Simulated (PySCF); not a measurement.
Someone meant to run CASSCF(2,3)/STO-3G (PySCF) on H4OSeSi (SMILES O[SiH2][SeH]), singlet, geometry from GFN2-xTB.

Here is a job for PySCF.
```python
from pyscf import gto, scf, mcscf
import numpy

mol = gto.M(
    atom='''
Si   -1.209995    0.038463    0.399665
O    -1.321160    1.603523    0.783923
Se    0.895030   -0.435051   -0.405152
H    -1.412861   -0.616342    1.676132
H    -2.079052   -0.350267   -0.700422
H    -1.034586    2.307887    0.206894
H     1.604695    0.083790    0.725891
''',
    basis='sto-3g',
    charge=0,
    spin=0,
    verbose=4,
)

mf = scf.RHF(mol)
mf.kernel()
mc = mcscf.CASSCF(mf, 3, 2)
mc.fix_spin_(ss=0.0)
mc.max_cycle_macro = 1
mc.kernel()
occ = numpy.linalg.eigvalsh(mc.fcisolver.make_rdm1(mc.ci, mc.ncas, mc.nelecas))[::-1]
ss = mc.fcisolver.spin_square(mc.ci, mc.ncas, mc.nelecas)[0]
print('natural occupations', occ.round(4), ' <S^2>', round(ss, 4))
```

Output, abridged:

```
******** <class 'pyscf.mcscf.mc1step.CASSCF'> ********
CAS (1e+1e, 3o), ncore = 29, nvir = 4
max_cycle_macro = 1
max_cycle_micro = 4
conv_tol = 1e-07
conv_tol_grad = None
orbital rotation max_stepsize = 0.02
orbital rotation threshold for CI restart = 0.01
augmented hessian ah_max_cycle = 30
augmented hessian ah_conv_tol = 1e-12
augmented hessian ah_linear dependence = 1e-14
augmented hessian ah_level shift = 1e-08
augmented hessian ah_start_tol = 2.5
augmented hessian ah_start_cycle = 3
augmented hessian ah_grad_trust_region = 3
kf_trust_region = 3
kf_interval = 4
ci_response_space = 4
ci_grad_trust_region = 3
with_dep4 0
natorb = False
canonicalization = True
sorting_mo_energy = False
ao2mo_level = 2
internal_rotation = False
******** <class 'pyscf.fci.addons.SpinPenaltyFCISolver'> ********
max. cycles = 50
conv_tol = 1e-08
davidson only = True
linear dependence = 1e-12
level shift = 0.001
max iter space = 12
nroots = 1
pspace_size = 400
spin = None
CASCI E = -2735.35753730897  S^2 = 0.0000000
Set conv_tol_grad to 0.000316228
macro iter   1 ( 21 JK    4 micro), CASSCF E = -2735.35766539143  dE = -1.28082464e-04  S^2 = 0.0000000
               |grad[o]|=0.00154  |grad[c]|=0.00697  |ddm|=0.00311  |maxRot[o]|=0.149
1-step CASSCF not converged,   1 macro ( 21 JK   4 micro) steps
CASSCF canonicalization
Density matrix diagonal elements [1.99831481e+00 5.76535664e-04 1.10865306e-03]
CASSCF energy = -2735.35766539143
CASCI E = -2735.35766539143  E(CI) = -0.989134715815908  S^2 = 0.0000000
natural occupations [1.9983e+00 1.2000e-03 5.0000e-04]  <S^2> 0.0
```

Q: Why isn't this the intended calculation, and what should change?

A: max_cycle_macro is too small. The run doesn't converge: `1-step CASSCF not converged,   1 macro ( 21 JK   4 micro) steps`. Mend: leave the default.
```diff
 mc.fix_spin_(ss=0.0)
-mc.max_cycle_macro = 1
 mc.kernel()
```
The mended run converges to -2735.37409 Eh.
